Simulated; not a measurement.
Results of a calculation; reference values are marked as such.
Q: The mean radii <r> (bohr) of the occupied orbitals of an atom or ion are listed with their occupations. Level of theory: Dirac Kohn-Sham, PBEsol, spin-unpolarised, spherical densities, point nucleus (a radial shooting solver on a logarithmic mesh with Libxc functionals).

orbital  occ.      <r>
1s1/2       2  0.01432
2s1/2       2  0.05942
2p1/2       2  0.04833
2p3/2       4  0.05815
3s1/2       2   0.1546
3p1/2       2   0.1455
3p3/2       4   0.1633
3d3/2       4   0.1411
3d5/2       6   0.1463
4s1/2       2   0.3375
4p1/2       2   0.3366
4p3/2       4   0.3725
4d3/2       4   0.3711
4d5/2       6   0.3820
4f5/2       6   0.3761
4f7/2       8   0.3817
5s1/2       2   0.7145
5p1/2       2   0.7477
5p3/2       4   0.8280
5d3/2       4   0.9445
5d5/2       6   0.9741
6s1/2       2    1.590
6p1/2       2    1.776
6p3/2       4    1.982

Name the element and its charge. Open shells, if any, are shared by 2j + 1.

A: Z = 89, actinium, charge +3: Ac3+ in [Rn]. The 1s radius gives Z: for a bare nucleus <r> = (2 gamma + 1)/(2Z) with gamma = sqrt(1 - (Z/c)^2), 0.01416 bohr for Z = 89, and screening makes it slightly larger (0.01432 here). The occupations add up to 86, and the charge is Z minus that.

Cost: the calculation behind this took 0.18 s of wall time on one thread (processor not recorded).
